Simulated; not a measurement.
Es LXXVIII, configuration [Ar] 3d4.

All-electron calculation, scalar-relativistic Kohn-Sham, exchange-only LDA, spin-polarised, spherical densities, point nucleus; open shells are filled with parallel spins first (spin-orbit coupling, left out, can overturn this in heavy ions). Program: a radial shooting solver on a logarithmic mesh with Libxc functionals.

Energy parts (hartree):
total: -26882.4237
kinetic: 34156.4726
electron-nucleus: -63585.2351
Hartree: 2825.0772
exchange: -278.7385

Orbitals (lengths in bohr, moments of r in powers of bohr; <r^-3> diverges for s and p1/2):
orbital	occ.	eigenvalue (hartree)	<r^-3>
1s up	1	-5353.755	-
1s down	1	-5353.722	-
2s up	1	-1215.377	-
2s down	1	-1214.366	-
2p up	3	-1024.384	66110
2p down	3	-1023.469	66220
3s up	1	-462.9043	-
3s down	1	-461.5649	-
3p up	3	-409.1299	18450
3p down	3	-407.8552	18370
3d up	4	-373.5140	1944
3d down	0	-371.9536	1940

The highest occupied level is 3d up at -10163.8 eV. For comparison, the ionisation energy in NIST's Atomic Spectra Database is 10400 eV (theoretical). In exact Kohn-Sham theory the highest level is minus the ionisation energy, but local and semilocal functionals leave it too shallow, through self-interaction and a potential that decays too fast; potentials with the right tail come closer. Spin moment in Bohr magnetons: 4. The density falls to 0.001 e/bohr^3 at r = 0.44 bohr. Summed over all electrons, <r^2> = 0.2445 bohr^2, which gives a Langevin (diamagnetic) susceptibility term of -0.194 x 10^-6 cm^3/mol.

The run behind this took 0.16 s of wall time on one thread (processor not recorded).
